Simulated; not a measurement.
Kinetic energies: the exact non-interacting value of the Kohn-Sham orbitals and orbital-free approximations, as 100 (|E| - |E exact|)/|E exact|, negative where the magnitude is too small. Species: Th4+ [Rn]; Kr3+ [Ar] 3d10 4s2 4p3; Si2+ [Ne] 3s2. Method: non-relativistic Kohn-Sham, LDA (Slater exchange, Perdew-Wang correlation), spin-polarised, spherical densities, point nucleus; computed with a radial shooting solver on a logarithmic mesh with Libxc functionals. Every spin shell is full or empty, so the densities are truly spherical. Functionals are evaluated on that one density, not self-consistently.

exact (hartree): Th4+ 24344.5; Kr3+ 2745.17; Si2+ 286.650
Thomas-Fermi: Th4+ -4.43; Kr3+ -5.89; Si2+ -7.58
von Weizsacker: Th4+ -65.99; Kr3+ -53.62; Si2+ -36.59
TF + vW: Th4+ +29.58; Kr3+ +40.49; Si2+ +55.83
TF + vW/9: Th4+ -0.65; Kr3+ -0.74; Si2+ -0.53
TF + vW/5: Th4+ +2.37; Kr3+ +3.38; Si2+ +5.10
LC94: Th4+ +0.04; Kr3+ +0.02; Si2+ +0.14
APBEK: Th4+ +0.06; Kr3+ +0.10; Si2+ +0.27
revAPBEK: Th4+ +0.19; Kr3+ +0.31; Si2+ +0.66
Perdew 92: Th4+ -0.65; Kr3+ -0.73; Si2+ -0.52
Pearson: Th4+ -0.79; Kr3+ -1.09; Si2+ -1.74
LKT: Th4+ +15.22; Kr3+ +21.79; Si2+ +32.29
PG1: Th4+ +11.85; Kr3+ +17.22; Si2+ +26.26
Ernzerhof: Th4+ -0.46; Kr3+ -0.39; Si2+ +0.16

Run times: 3 timed runs behind this needed 0.17 to 0.43 s of wall time each, on one thread (processor not recorded).
